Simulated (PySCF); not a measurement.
Does the answer move with the share of exact exchange?

C₅H₇B.
SMILES: `BC1=CC/1=C/C`

PySCF, pcSseg-1 basis, density fitting, gas phase, PBE0-D3(BJ)/def2-SVP geometry. One functional is left out:

```csv
functional,exact exchange (%),HOMO energy (eV),LUMO energy (eV),dipole moment (D)
B97-D,0,-4.75,-2.75,1.130
BLYP,0,-4.66,-2.78,1.111
BP86,0,-4.92,-3.01,1.075
LDA,0,-5.01,-3.22,0.997
OPBE,0,-4.79,-2.80,1.093
PBE,0,-4.83,-2.95,1.074
B3LYP,20,-5.58,-2.22,1.215
B97-2,21,-5.54,-2.00,1.230
PBE0,25,-5.78,-2.03,1.214
BHandHLYP,50,-6.58,-0.99,1.389
```

Question: Predict the row of mPW1PW91 (25 % exact exchange) by straight lines through the other rows, and check it.

Answer: 
```
         property   line  computed  computed − line  PBE0 (25 %), for comparison
 HOMO energy (eV)  -5.72     -5.80            -0.08                        -5.78
 LUMO energy (eV)  -1.96     -2.01            -0.05                        -2.03
dipole moment (D)  1.236     1.225           -0.011                        1.214
```

Question: Which of these properties follows the share of exact exchange most closely, and which least?

Answer: Most closely the HOMO energy, least the dipole moment; the correlations over the tabulated rows are HOMO energy -0.987, LUMO energy 0.977, dipole moment 0.947. The HOMO energy moves by -0.355 eV for every 10 %. Functionals with the same share still differ in their other parts: at 0 % BLYP and LDA differ by 0.35 eV in it.

Time and hardware: 11 timed runs behind this (inputs of 13 atoms) needed 10 to 17 s of wall time each (median 14 s), on one thread of Arm Neoverse V1. For example: B3LYP/pcSseg-1 NMR shielding, 10 s; BHandHLYP/pcSseg-1 NMR shielding, 12 s; PBE0/pcSseg-1 NMR shielding, 13 s; BLYP/pcSseg-1 NMR shielding, 17 s; PBE/pcSseg-1 NMR shielding, 17 s; BP86/pcSseg-1 NMR shielding, 17 s. This isn't a like-for-like benchmark. The hosts were shared with other jobs, which can slow a run.
